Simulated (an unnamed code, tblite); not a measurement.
Removing and adding an electron: In(SeMe2)Cl3 (C₂H₆Cl₃InSe). Total charge 0; singlet. Geometry: B3LYP-D4/def2-SVP. The unnamed code, gas phase; energy differences of separate SCF runs; the oxidised species was run as a doublet alone; the reduced species was run as a doublet alone.

Cartesian coordinates in Å:
```
In 0.778 -1.349 -1.464
Se 0.404 1.119 -0.264
C 0.855 0.533 1.556
C -1.548 0.924 -0.166
H 0.398 -0.449 1.735
H 0.499 1.287 2.270
H 1.949 0.456 1.596
H -1.784 -0.071 0.232
H -1.957 1.724 0.464
H -1.916 1.014 -1.197
Cl 3.128 -1.598 -1.436
Cl -0.381 -0.976 -3.495
Cl -0.425 -2.614 0.169
```

In the def2 sets In takes a core potential; there is no spin–orbit coupling. The xTB rows come from tblite. HOMO above LUMO, or a gap near zero within one spin, warns that the state may not be the lowest or that an electron is smeared out.

| level | −HOMO (eV) | vertical IE (eV) | −LUMO (eV) | vertical EA (eV) | HOMO–LUMO gap (eV) | IE − EA (eV) | remarks |
| --- | --- | --- | --- | --- | --- | --- | --- |
| GFN1-xTB | 12.14 | 14.26 | 8.00 | 5.97 | 4.14 | 8.29 | – |
| GFN2-xTB | 11.28 | 13.47 | 8.08 | 5.89 | 3.20 | 7.59 | – |
| PBE-D4/def2-TZVP | 7.05 | 9.40 | 2.95 | – | 4.09 | – | gap within one spin near zero (+1 doublet) |
| PBE-D4/def2-TZVPD | 7.08 | – | 3.04 | 0.92 | 4.05 | – | HOMO above zero (-1 doublet) |
| BLYP-D4/def2-TZVP | 6.88 | 9.27 | 2.88 | – | 4.00 | – | gap within one spin near zero (+1 doublet) |
| BLYP-D4/def2-TZVPD | 6.92 | – | 2.98 | 0.88 | 3.95 | – | HOMO above zero (-1 doublet) |
| PBE0-D4/def2-TZVP | 8.26 | 9.91 | 2.10 | – | 6.15 | – | – |
| PBE0-D4/def2-TZVPD | 8.27 | – | 2.19 | 0.75 | 6.09 | – | HOMO above zero (-1 doublet) |

   A HOMO above zero means that the electron is unbound at that level or that self-interaction error raises the level; the energy of removing that electron tells which. Raw xTB energy differences between charge states are shifted by several eV; the methods need an empirical correction for them.

Run times (inputs of 13 atoms), on AMD EPYC 7R13: BLYP-D4/def2-TZVP single point in the unnamed code (2 runs), 5.5 to 16 s each on one NVIDIA H100 GPU, with 2 threads. The hosts and some GPUs were shared with other jobs. The unnamed code was a development build.
